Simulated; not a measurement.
Reaction (formal exchange of groups at a Te–Si bond): `O[SiH2][TeH]` + `BNC` → `BNC[TeH]` + `O[SiH3]`

Calculated with an electronic-structure code (gas phase, PBE0-D4/def2-TZVP geometries, no zero-point term in ΔE). CBS: MP2 limit from def2 TZ/QZ plus the TZ coupled-cluster correction, frozen cores. DFT in def2-TZVPP. B3LYP here is the variant with VWN-RPA as its local correlation; programs differ in this. def2 core potentials past Kr. For Te outer-core shells are correlated without core-valence functions, which leaves a few kJ/mol of doubt a bond. One conformer a species, not always the lowest.

| level | ΔE (kcal/mol) |
| --- | --- |
| B3LYP-D4 | 23.2 |
| r2SCAN | 24.9 |
| CCSD/def2-TZVPP | 22.9 |
| CCSD(T)/def2-TZVPP | 22.5 |

Q: What does CCSD(T)/CBS give? (Best estimate.)

A: Computed: +23.4 kcal/mol. The listed levels differ from it by -0.2, 1.5, -0.5, -0.9 kcal/mol.

Largest T1 diagnostic among the species: 0.012.

From PBE to PBE0 (25 % exact exchange), in def2-TZVPP and without D4, ΔE moves by +0.9 kcal/mol. In def2-TZVPP, CCSD(T) changes the Hartree–Fock value by −2.3 kcal/mol (the triples alone add −0.5 kcal/mol) and MP2 changes it by −1.8 kcal/mol.

CCSD(T)/CBS has its own doubt, a few kJ/mol and more with outer-core shells, so smaller differences from it don't rank the levels.

Wall-clock times of runs on species here (6 to 10 atoms): PBE0-D4/def2-TZVPP single point (4 runs), 0.85 to 2.8 s each; CCSD(T)/def2-TZVPP single point (4 runs), 5.5 s to 2.5 min each. They ran on 2 to 4 threads of Arm Neoverse V1 or Arm Neoverse V2 (where recorded). Some hosts were shared, so the times are rough. The program was a development build.
